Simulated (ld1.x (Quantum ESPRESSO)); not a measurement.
## Scattering properties, TM semilocal potential for ruthenium

* Element: ruthenium (Ru)
* Generator: ld1.x (Quantum ESPRESSO) 7.5
* Type: norm-conserving Troullier–Martins (semilocal form)
* Functional: PBE
* Relativity: scalar-relativistic
* Frozen core: [Ar] 3d10
* Valence charge: 16
* Reference configuration: 4s2 4p6 4d7 5s0.5 5p0 (charge +0.5)
* Partial waves: 4s (bound): rc 1.60 bohr; 4p (bound): rc 1.55 bohr; 4f channel at 0.45 Ry: rc 2.00 bohr; 4d (bound): rc 2.00 bohr
* Local potential: the d channel
* Core correction: a·sin(br)/r model core inside 1.30 bohr

Occupied shells without a wave of their own: 5s. They enter only through the test configuration that unscreens the potential, and ld1.x also counts them in the model core charge.

The phase is arctan(r·u′/u) with u = r·R(r), unwrapped; energies in Ry, scanned from -8 to 5 Ry. A pole is an energy at which the radial function vanishes at the test radius. The pseudo phase is shifted by a multiple of π to meet the all-electron one at the reference energy, and phase errors are pseudo minus all-electron; the curves can meet again beyond the range given. Levels narrower than the energy grid can be missing from the lists of poles.

**Question.** For each channel, where are the poles, and over which energies does the pseudopotential scatter like the atom?

**Answer.**

```json
{"channel": "s", "radius (bohr)": "2.19", "reference energy (Ry)": "-5.87", "poles, all-electron": "-5.77, 4.65", "poles, pseudo": "-5.77, 2.71", "unbroken range about the reference energy with phases within 0.05 rad": "below -1.7", "phase error 1 Ry above the reference energy (rad)": "-0.002"}
{"channel": "p", "radius (bohr)": "2.19", "reference energy (Ry)": "-3.67", "poles, all-electron": "-3.44", "poles, pseudo": "-3.44", "unbroken range about the reference energy with phases within 0.05 rad": "below 0.4", "phase error 1 Ry above the reference energy (rad)": "-0.001"}
{"channel": "d", "radius (bohr)": "2.19", "reference energy (Ry)": "-0.64", "poles, all-electron": "0.18", "poles, pseudo": "0.19", "unbroken range about the reference energy with phases within 0.05 rad": "below 3.0", "phase error 1 Ry above the reference energy (rad)": "+0.003"}
{"channel": "f", "radius (bohr)": "2.19", "reference energy (Ry)": "0.45", "poles, all-electron": "4.01", "poles, pseudo": "4.26", "unbroken range about the reference energy with phases within 0.05 rad": "below 4.8", "phase error 1 Ry above the reference energy (rad)": "+0.005"}
```

The potential misses its own reference levels by up to 1.2 eV, so it is not fit for use. ld1.x takes every shell without a wave as core, so the model core holds the 5s electrons as well and exchange and correlation see them twice. This cancels in the reference configuration, but the file is broken for other ones, and its errors say nothing about a proper core correction.

Phases in the f channel:

```tsv
E (Ry)	all-electron	pseudo
-8.00	1.420	1.420
-7.52	1.416	1.416
-7.04	1.411	1.411
-6.56	1.406	1.406
-6.08	1.401	1.401
-5.60	1.395	1.395
-5.12	1.389	1.389
-4.64	1.381	1.381
-4.16	1.373	1.373
-3.68	1.364	1.364
-3.20	1.353	1.353
-2.72	1.340	1.340
-2.24	1.325	1.325
-1.76	1.306	1.306
-1.28	1.283	1.283
-0.80	1.253	1.253
-0.32	1.212	1.212
0.16	1.152	1.152
0.64	1.055	1.055
1.12	0.874	0.875
1.60	0.457	0.467
2.08	-0.416	-0.378
2.56	-1.068	-1.032
3.04	-1.341	-1.310
3.52	-1.480	-1.449
4.00	-1.569	-1.535
4.48	-1.639	-1.597
4.96	-1.706	-1.650
```

Run time: the calculation behind this needed 1.7 s on one thread (processor not recorded).
